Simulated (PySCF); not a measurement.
Species: C3H10Ge.
Cartesian coordinates in Å at the PBE0-D3(BJ)/def2-SVP level; atoms count from 1:
```xyz
14
C3H10Ge angstrom
C     -0.1991    1.7791   -0.4733
Ge     0.0833    0.1061    0.4999
C      1.6446   -0.8255   -0.2222
C     -1.5028   -1.0279    0.3413
H      0.6775    2.4372   -0.3807
H     -0.3671    1.5761   -1.5418
H     -1.0760    2.3158   -0.0820
H      0.3306    0.4260    1.9947
H      1.8560   -1.7388    0.3533
H      1.4679   -1.1111   -1.2703
H      2.5353   -0.1809   -0.1855
H     -1.6997   -1.2626   -0.7157
H     -2.3877   -0.5204    0.7529
H     -1.3641   -1.9741    0.8851
```

Computed at PBE0/pcSseg-1 (PySCF, non-relativistic), with Q(73Ge) = −0.196 b: Ge2, 73Ge (I = 9/2): χzz = -3.489 MHz, η = 0.010.

Problem. Where would the pure quadrupole (NQR) lines of 73Ge at Ge2 fall for the rigid, isolated species?

Solution. From the eigenvalues of H = χ/[4I(2I − 1)] × [3Iz² − I(I + 1) + η(Ix² − Iy²)], steps between neighbouring levels, labelled as for η = 0: ±1/2↔±3/2 0.145 MHz, ±3/2↔±5/2 0.291 MHz, ±5/2↔±7/2 0.436 MHz, ±7/2↔±9/2 0.581 MHz (germanium bonded to 3 C and H).

In a crystal, neighbours and librations shift these lines. The calculation is non-relativistic, for germanium too. With so small a basis the couplings can be 20 % off.

Cost: the PBE0/pcSseg-1 NMR shielding run behind this (14 atoms in its input) took 15 s on one thread (processor not recorded).
